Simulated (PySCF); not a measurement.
Substituent chemical shifts

Parent skeleton `[CH3:1][O:2][CH2:3][CH2:4][O:5][CH3:6]`; one hydrogen on atom 3 is replaced by X. Hydrogens on one atom are averaged.

Calculated, not measured (PySCF): GFN2-xTB structure, shieldings: GIAO PBE0/pcSseg-1. No solvent, non-relativistic Hamiltonian, one computed conformer, equivalent nuclei averaged.

References, each an isolated molecule treated in the same way: TMS for ¹³C and ¹H; H2O for ¹⁷O.

Parent (X = H): C1 61.4, O2 15.3, C3 74.2, C4 74.2, O5 15.3, C6 61.4, H(C1) 3.52, H(C3) 3.65, H(C4) 3.65 ppm. Effects are Δδ = δ(X) − δ(H), positive for deshielding.

Four derivatives gave (Δδ, ppm):
| compound | C1 | O2 | C3 | C4 | O5 | C6 | H(C1) | H(C3) | H(C4) |
| --- | --- | --- | --- | --- | --- | --- | --- | --- | --- |
| 1 | -1.1 | +32.6 | +14.9 | +14.6 | +15.5 | -0.2 | +0.13 | +0.28 | -0.10 |
| 2 | -1.7 | +20.4 | +6.7 | -1.7 | +0.6 | +0.4 | +0.09 | -0.26 | +0.09 |
| 3 | -0.3 | +33.0 | +12.3 | +13.4 | +15.5 | -0.1 | +0.15 | -0.52 | -0.18 |
| 4 | -8.5 | +29.4 | +27.4 | -0.9 | +2.3 | -1.6 | +0.00 | +1.21 | -0.04 |

Problem. Their substituents are C2H5, CH2CN, OCH3, vinyl. Which is which?

Solution. 1: X = vinyl (C=C[C@H](COC)OC); 2: X = CH2CN (COC[C@@H](CC#N)OC); 3: X = C2H5 (CC[C@H](COC)OC); 4: X = OCH3 (COCC(OC)OC).

Experimental scales use liquid or dissolved standards, which lie at an offset from isolated H2O (liquid H2O: subtract about 36 ppm).

Cost: 5 timed runs behind this (PBE0/pcSseg-1 NMR shielding; inputs of 16 to 22 atoms) took 11 to 47 s of wall time each (median 38 s), on one thread of AMD EPYC 7R13 or Arm Neoverse V1 (where recorded). Some hosts were shared with other jobs.
